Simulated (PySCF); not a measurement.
Isomers of C7H7NOS, one GFN2-xTB conformer each. Single-point energies are computed at PBE0/pcSseg-1 (PySCF, gas phase, no added dispersion term), electronic only.

Question: Rank them by PBE0/pcSseg-1 energy, lowest first (kJ/mol).
A. `[CH2:1]=[CH:2][c:3]1[cH:4][o:5][c:6]([NH2:7])[cH:8][c:9]1=[S:10]` with C1–C2–C3–C4 -18°
B. `[N:1]#[C:2][CH2:3][C:4]#[C:5][C@@H:6]1[CH2:7][CH2:8][S@@:9]1=[O:10]` with C5–C6–C7–C8 -135°, C6–C7–C8–S9 18°, C7–C8–S9–O10 90°, C5–C6–S9–C8 135°
C. `[OH:1][CH2:2][c:3]1[cH:4][c:5]2[nH:6][cH:7][cH:8][c:9]2[s:10]1` with H–O1–C2–C3 -53°, O1–C2–C3–C4 84°
D. `[CH2:1]=[C:2]([CH:3]=[O:4])[CH2:5][C:6]#[C:7][C:8]([NH2:9])=[S:10]` with C1–C2–C3–O4 -179°, C1–C2–C5–C6 116°, C7–C8–N9–H 180° and 0°
E. `[NH2:1][CH2:2][c:3]1[cH:4][c:5]2[o:6][cH:7][cH:8][c:9]2[s:10]1` with H–N1–C2–C3 58° and -61°, N1–C2–C3–C4 -89°
F. `[O:1]=[CH:2][NH:3][C:4](=[S:5])[C:6]#[C:7][CH:8]1[CH2:9][CH2:10]1` with O1–C2–N3–C4 0°, C2–N3–C4–S5 180°

Answer: C (0.0), E (40.6), A (62.5), F (184.1), D (198.0), B (372.2).

As drawn, the lowest has an aromatic ring, an O–H bond and an N–H bond, which the highest lacks; the highest has a four-membered ring, a C≡N group and a C≡C bond, which the lowest lacks. GFN2-xTB itself gives, in the same order: 0.0, 26.3, 83.8, 188.0, 274.2, 294.5. Both levels put the same isomer lowest; measured from each level's own lowest isomer, the values differ by up to 77.7 kJ/mol (N#CCC#C[C@@H]1CC[S@@]1=O: 294.5 against 372.2).

Which frontier levels, dipoles and rotational constants go with these structures?

```json
{"SMILES": "OCc1cc2[nH]ccc2s1", "HOMO (eV, PBE0/pcSseg-1)": "-5.88", "LUMO (eV)": "-0.39", "dipole (D)": "4.13", "A, B, C (MHz)": "3023, 768.2, 643.3"}
{"SMILES": "NCc1cc2occc2s1", "HOMO (eV, PBE0/pcSseg-1)": "-6.07", "LUMO (eV)": "-0.65", "dipole (D)": "1.21", "A, B, C (MHz)": "3030, 778.0, 655.2"}
{"SMILES": "C=Cc1coc(N)cc1=S", "HOMO (eV, PBE0/pcSseg-1)": "-5.69", "LUMO (eV)": "-1.68", "dipole (D)": "6.47", "A, B, C (MHz)": "1653, 960.5, 608.9"}
{"SMILES": "O=CNC(=S)C#CC1CC1", "HOMO (eV, PBE0/pcSseg-1)": "-6.55", "LUMO (eV)": "-2.45", "dipole (D)": "2.28", "A, B, C (MHz)": "1785, 671.8, 507.3"}
{"SMILES": "C=C(C=O)CC#CC(N)=S", "HOMO (eV, PBE0/pcSseg-1)": "-6.04", "LUMO (eV)": "-2.21", "dipole (D)": "4.55", "A, B, C (MHz)": "2232, 517.3, 452.2"}
{"SMILES": "N#CCC#C[C@@H]1CC[S@@]1=O", "HOMO (eV, PBE0/pcSseg-1)": "-6.81", "LUMO (eV)": "-0.79", "dipole (D)": "3.61", "A, B, C (MHz)": "2811, 509.1, 462.6"}
```

Run times: 6 timed runs behind this (PBE0/pcSseg-1 NMR shielding; inputs of 17 atoms) took 36 s to 2 min of wall time each (median 66 s), on one thread of Arm Neoverse V2 or Intel Xeon at 2.7 GHz (where recorded). Some hosts were shared with other jobs.
